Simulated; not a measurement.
Kinetic energies: the exact non-interacting value of the Kohn-Sham orbitals and orbital-free approximations, as 100 (|E| - |E exact|)/|E exact|, negative where the magnitude is too small. Species: Fr4+ [Hg] 6p3; I2+ [Kr] 4d10 5s2 5p3; Ba8+ [Kr] 4d10 5s2; Ca [Ar] 4s2; Rn [Rn]. Method: non-relativistic Kohn-Sham, LDA (Slater exchange, Perdew-Wang correlation), spin-polarised, spherical densities, point nucleus; computed with a radial shooting solver on a logarithmic mesh with Libxc functionals. Every spin shell is full or empty, so the densities are truly spherical. Functionals are evaluated on that one density, not self-consistently.

functional	Fr4+	I2+	Ba8+	Ca	Rn
exact (hartree)	22460.1	6910.06	7861.17	674.655	21854.7
Thomas-Fermi	-4.48	-5.21	-5.16	-6.96	-4.50
TF + vW/5	+2.40	+2.93	+2.87	+4.35	+2.41
LC94	+0.04	+0.05	+0.04	+0.06	+0.03
APBEK	+0.06	+0.10	+0.09	+0.18	+0.06
Perdew 92	-0.65	-0.68	-0.69	-0.66	-0.65
Thakkar	-0.79	-0.61	-0.64	-0.23	-0.79
Pearson	-0.80	-0.91	-0.92	-1.42	-0.80
LKT	+15.42	+18.73	+18.40	+27.81	+15.48
PG1	+12.01	+14.70	+14.43	+22.32	+12.06
DePristo-Kress	-0.19	-0.12	-0.14	-0.01	-0.19
Ernzerhof	-0.46	-0.42	-0.43	-0.16	-0.46

Time and hardware: 5 timed runs behind this took 0.25 to 0.47 s of wall time each (median 0.35 s), on one thread (processor not recorded).
